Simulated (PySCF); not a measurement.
## Removing the step error of a finite difference

System: CH$_{9}$GeNO$_{3}$Si (SMILES C[N]([GeH3])[Si](O)(O)O), singlet, at a GFN2-xTB geometry, atoms displaced at random by about 0.08 Å a coordinate. Level: HF/STO-3G, gradient in PySCF. Sums are taken with unrounded values, so a last digit can differ.

Central differences of the energy along y of atom 14 gave a gradient component of -0.030891 Eh/bohr at step 0.05 and -0.030799 Eh/bohr at step 0.2 (atomic units).

Q: Extrapolate to zero step.

A: The leading error of a symmetric difference goes as h², so A(h) = A0 + c h². Then c = (-0.030799 - (-0.030891))/(0.2² - 0.05²) = 0.00246 (atomic units) and A0 = -0.030891 - c × 0.05² = -0.030897 Eh/bohr. The analytic value from the same program and level is -0.030897 Eh/bohr: the smaller step missed it by 0.000006, the extrapolation by 0.000000.
